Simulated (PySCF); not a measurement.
Spinor energies of Bk⁵⁸⁺ (berkelium, charge +58)

Start: [Kr] 4d3; 4d3/2 filled at m_j = -1/2, +1/2, +3/2. Calculated with PySCF 2.14 in an uncontracted even-tempered set (16 s from 9.9 bohr⁻², ratio 2.8; 14 p from 13 bohr⁻², ratio 2.8; 9 d from 13 bohr⁻², ratio 2.8; 3 f from 48 bohr⁻², ratio 3): generalised Hartree-Fock with the X2C-1e Hamiltonian and a Gaussian nucleus; one run each with spin-orbit coupling (SO) switched off, then screened by Boettger's factors.

```json
{"spinor shell": "1s1/2", "electrons": "2", "ε, spin-free (eV)": "-135740.0", "ε, screened SO (eV)": "-135621.6", "weight of nominal j (screened SO)": "1.000", "rms radius, screened SO (bohr)": "0.0140"}
{"spinor shell": "2s1/2", "electrons": "2", "ε, spin-free (eV)": "-28756.7", "ε, screened SO (eV)": "-28715.2", "weight of nominal j (screened SO)": "1.000", "rms radius, screened SO (bohr)": "0.0570"}
{"spinor shell": "2p1/2", "electrons": "2", "ε, spin-free (eV)": "-24113.3", "ε, screened SO (eV)": "-27839.7", "weight of nominal j (screened SO)": "1.000", "rms radius, screened SO (bohr)": "0.0475"}
{"spinor shell": "2p3/2", "electrons": "4", "ε, spin-free (eV)": "-24113.3", "ε, screened SO (eV)": "-22834.9", "weight of nominal j (screened SO)": "1.000", "rms radius, screened SO (bohr)": "0.0577"}
{"spinor shell": "3s1/2", "electrons": "2", "ε, spin-free (eV)": "-9805.1", "ε, screened SO (eV)": "-9788.8", "weight of nominal j (screened SO)": "1.000", "rms radius, screened SO (bohr)": "0.144"}
{"spinor shell": "3p1/2", "electrons": "2", "ε, spin-free (eV)": "-8501.6", "ε, screened SO (eV)": "-9399.3", "weight of nominal j (screened SO)": "1.000", "rms radius, screened SO (bohr)": "0.137"}
{"spinor shell": "3p3/2", "electrons": "4", "ε, spin-free (eV)": "-8501.6", "ε, screened SO (eV)": "-8178.1", "weight of nominal j (screened SO)": "1.000", "rms radius, screened SO (bohr)": "0.156"}
{"spinor shell": "3d3/2", "electrons": "4", "ε, spin-free (eV)": "-7457.0", "ε, screened SO (eV)": "-7598.2", "weight of nominal j (screened SO)": "1.000", "rms radius, screened SO (bohr)": "0.134"}
{"spinor shell": "4s1/2", "electrons": "2", "ε, spin-free (eV)": "-4534.7", "ε, screened SO (eV)": "-4528.3", "weight of nominal j (screened SO)": "1.000", "rms radius, screened SO (bohr)": "0.302"}
{"spinor shell": "4p1/2", "electrons": "2", "ε, spin-free (eV)": "-4063.4", "ε, screened SO (eV)": "-4369.1", "weight of nominal j (screened SO)": "1.000", "rms radius, screened SO (bohr)": "0.295"}
{"spinor shell": "4p3/2", "electrons": "4", "ε, spin-free (eV)": "-4063.4", "ε, screened SO (eV)": "-3950.4", "weight of nominal j (screened SO)": "1.000", "rms radius, screened SO (bohr)": "0.324"}
{"spinor shell": "4d3/2", "electrons": "3", "ε, spin-free (eV)": "-3674.4", "ε, screened SO (eV)": "-3713.8", "weight of nominal j (screened SO)": "1.000", "rms radius, screened SO (bohr)": "0.308"}
```

(1) Where does 3d5/2 lie, and what is the 3d spin-orbit splitting (screened SO)?

```
   quantity     spin-free   screened SO
E (hartree)  -29369.07514  -29497.80031
        M_J           3/2           3/2
       ⟨J²⟩         6.750         3.753
       ⟨L²⟩        12.000         7.661
       ⟨S²⟩         3.750         2.264
```

Each row is a mean over spinors that exchange with the open shell spreads, by up to 18.295 eV (4p1/2).

Breit and QED terms are absent; they matter most for the inner s and p1/2 levels.

Densities and radii are taken from the X2C orbitals without a picture-change correction, which distorts them close to the nucleus.

Without spin-orbit coupling the j labels of p, d and f shells carry no meaning; the spin-free column gives the mean over the occupied spinors of each nl shell, and its ⟨J²⟩ belongs to a mixture of degenerate components.

Answers

(1) At -7348.7 eV, 249.55 eV above 3d3/2.

Of two timed runs behind this, the shorter needed 8.7 s of wall time and the longer 20 s, on one thread of Arm Neoverse V1. The hosts were shared with other jobs. Work shared with other runs, such as the integrals, isn't counted.
